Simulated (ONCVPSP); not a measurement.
# Pseudopotential generation for protactinium (Pa): ONCV, BLYP, scalar-relativistic.

- Element: protactinium (Pa)
- Generator: ONCVPSP 4.0.1
- Type: optimised norm-conserving Vanderbilt (ONCV)
- Functional: BLYP
- Relativity: scalar-relativistic
- Frozen core: [Xe] 4f14 5d10
- Valence charge: 13
- Reference configuration: 5f2 6s2 6p6 6d1 7s0.5 (charge +1.5)
- Partial waves: 6s+7s: rc 2.40 bohr, ncon 3, nbas 8, qcut 6.7 1/bohr, 2 projectors; 6p: rc 2.10 bohr, ncon 3, nbas 8, qcut 3.1 1/bohr, 2 projectors, debl 2.5 Ha; 6d: rc 3.65 bohr, ncon 4, nbas 8, qcut 3.7 1/bohr, 2 projectors, debl 2.9 Ha; 5f: rc 2.05 bohr, ncon 3, nbas 8, qcut 7.4 1/bohr, 1 projector
- Local potential: polynomial inside 1.35 bohr (lpopt 4, dvloc0 0 Ha)
- Core correction: none

All-electron outer shells of the reference configuration (BLYP, scalar-relativistic, ld1.x):

```tsv
shell	level (eV)	outermost node (bohr)	outermost maximum (bohr)
5d	-102.15	0.43	0.82
6s	-54.84	0.80	1.39
6p	-31.48	0.91	1.65
7s	-11.86	1.78	3.33
5f	-11.38	0.45	1.11
6d	-10.74	1.10	2.40
```

**Question.** Does the generator finish with these settings?

**Answer.** No. ONCVPSP 4.0.1 stopped with "ERROR pspot: first pseudo wave function has node, program will stop": the optimised pseudo-wave of the first projector has a node, so the radial equation cannot be inverted for a potential. It happened in the s channel.

Run time: the ONCVPSP run behind this lasted 0.33 s of wall time on one thread (processor not recorded).
